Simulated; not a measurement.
Results of a calculation; reference values are marked as such.
C3+, configuration [He] 2s1 (the NIST ground configuration). Level of theory: Dirac Kohn-Sham, PBE, spin-unpolarised, spherical densities, point nucleus (a radial shooting solver on a logarithmic mesh with Libxc functionals).

Unscreened Slater integrals over Kohn-Sham orbitals (hartree). Large and small components are both included.

\begin{tabular}{lr}
integral & value \\ \hline
F0(2s1/2,2s1/2) & 0.70465 \\
F0(2s1/2,1s1/2) & 0.98624 \\
G0(2s1/2,1s1/2) & 0.085710 \\
F0(1s1/2,1s1/2) & 3.5021 \\
\end{tabular}

Timing: the run behind this took 0.03 s (wall time) on one thread (processor not recorded).
